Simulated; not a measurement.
Charge is removed step by step from the 6s1/2 level of the seaborgium ion Sg3+, starting from [Rn] 5f14 6d3. All-electron calculation, Dirac Kohn-Sham, LDA (Slater exchange, Perdew-Wang correlation), spin-unpolarised, spherical densities, finite nucleus; open shells are shared between the two j in proportion to 2j + 1; Fermi nuclear charge, rms radius 5.97 fm (estimated from 0.836 A^(1/3) + 0.57 fm). Program: a radial shooting solver on a logarithmic mesh with Libxc functionals.

removed (e) = 0: E - E(0) (eV) 0.000; eigenvalue (eV) -118.08; E minus straight line (eV) 0.000
removed (e) = 0.125: E - E(0) (eV) 14.887; eigenvalue (eV) -120.11; E minus straight line (eV) -0.905
removed (e) = 0.25: E - E(0) (eV) 30.028; eigenvalue (eV) -122.15; E minus straight line (eV) -1.555
removed (e) = 0.375: E - E(0) (eV) 45.426; eigenvalue (eV) -124.22; E minus straight line (eV) -1.948
removed (e) = 0.5: E - E(0) (eV) 61.082; eigenvalue (eV) -126.29; E minus straight line (eV) -2.083
removed (e) = 0.625: E - E(0) (eV) 76.999; eigenvalue (eV) -128.38; E minus straight line (eV) -1.958
removed (e) = 0.75: E - E(0) (eV) 93.179; eigenvalue (eV) -130.49; E minus straight line (eV) -1.570
removed (e) = 0.875: E - E(0) (eV) 109.62; eigenvalue (eV) -132.61; E minus straight line (eV) -0.918
removed (e) = 1: E - E(0) (eV) 126.33; eigenvalue (eV) -134.74; E minus straight line (eV) 0.000

Removing the whole electron costs 126.33 eV by Delta-SCF, against 118.08 eV from minus the eigenvalue at the starting occupation. Slater's transition state (half an electron removed) gives 126.29 eV. Integrating minus the eigenvalue over the occupation (Janak's theorem) gives 126.33 eV. The mean slope of the eigenvalue, de/dn, is 16.7 eV per electron.

Cost: 9 timed runs behind this needed 0.27 s of wall time each, on one thread (processor not recorded).
